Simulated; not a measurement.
Consider the formal exchange of groups at the Al–N bond: `[NH2][Al]([NH2])[SiH2][SiH3]` + CH₄ → `[CH3][Al]([NH2])[SiH2][SiH3]` + NH₃.

Computed with an electronic-structure code on PBE0-D4/def2-TZVP structures; ΔE is electronic, products minus reactants. CCSD(T)/CBS is the MP2 limit (def2-TZVPP, def2-QZVPP) plus CCSD(T) − MP2 in def2-TZVPP, frozen cores. This one scheme is used for every species. Functionals use def2-TZVPP. One conformer a species, not always the lowest.

`[NH2][Al]([NH2])[SiH2][SiH3]`:

Z-matrix (Å, degrees):
```
Si
Si 1 2.338
Al 1 2.441 2 109.5
H 1 1.493 2 108.4 3 123.4
H 1 1.494 2 107.4 3 -121.5
H 2 1.489 1 110.1 3 -62.2
H 2 1.491 1 109.4 3 55.9
H 2 1.489 1 113.2 3 176.4
N 3 1.770 1 117.9 2 -37.1
N 3 1.769 1 121.6 2 141.6
H 9 1.007 3 126.6 1 -179.5
H 9 1.007 3 123.4 1 0.0
H 10 1.007 3 123.5 1 1.3
H 10 1.007 3 126.4 1 -179.0
```

CH₄:

Cartesian coordinates in Å:
```
C 0.000 0.000 0.000
H -0.741 -0.477 0.642
H 0.568 -0.765 -0.530
H 0.677 0.598 0.609
H -0.504 0.643 -0.721
```

`[CH3][Al]([NH2])[SiH2][SiH3]`:

Z-matrix (Å, degrees):
```
C
Al 1 1.950
H 1 1.095 2 110.8
H 1 1.093 2 112.5 3 120.8
H 1 1.095 2 111.1 3 -118.2
N 2 1.770 1 120.2 3 -119.5
Si 2 2.450 1 123.2 3 58.3
H 6 1.007 2 124.6 1 -179.7
H 6 1.008 2 125.3 1 -0.1
Si 7 2.340 2 110.7 1 -66.7
H 7 1.494 2 112.9 1 172.6
H 7 1.494 2 111.7 1 52.1
H 10 1.490 7 109.8 2 57.7
H 10 1.489 7 112.9 2 178.5
H 10 1.490 7 110.1 2 -60.6
```

NH₃:

```xyz
4

N     0.099    0.037    0.261
H     0.727    0.418   -0.436
H    -0.028   -0.944    0.041
H    -0.798    0.489    0.133
```

| level | ΔE (kJ/mol) |
| --- | --- |
| PBE0-D4 | 87.0 |
| PBE | 84.3 |
| r2SCAN | 92.6 |
| CCSD(T)/def2-TZVPP | 91.9 |

(1) What does CCSD(T)/CBS give? (An estimate is asked.)

Largest T1 diagnostic among the species: 0.013.

Answers

(1) The calculation gave: +92.1 kJ/mol. The listed levels differ from it by -5.1, -7.8, 0.5, -0.2 kJ/mol.

In def2-TZVPP, CCSD(T) changes the Hartree–Fock value by −9.9 kJ/mol (the triples alone add −1.5 kJ/mol) and MP2 changes it by −7.4 kJ/mol.

CCSD(T)/CBS has its own doubt, a few kJ/mol and more with outer-core shells, so smaller differences from it don't rank the levels.

Wall times of runs on species here (4 to 15 atoms): PBE0-D4/def2-TZVPP single point (4 runs), 0.25 to 2.9 s each on 2 to 4 threads, plus one NVIDIA H100 GPU for one of the runs; CCSD(T)/def2-QZVPP single point (2 runs), 4.8 to 10 s each on 2 threads; PBE0-D4/def2-TZVP vibrational analysis (3 runs), 1.7 s to 2.7 min each on 2 to 4 threads; PBE0-D4/def2-TZVP relaxation (4 runs), 0.85 to 61 s each on 2 to 4 threads, plus one NVIDIA H100 GPU for one of the runs. They ran on AMD EPYC 7R13 or Intel Xeon 6975P-C (where recorded). Some hosts and some GPUs were shared, and the program was a development build.
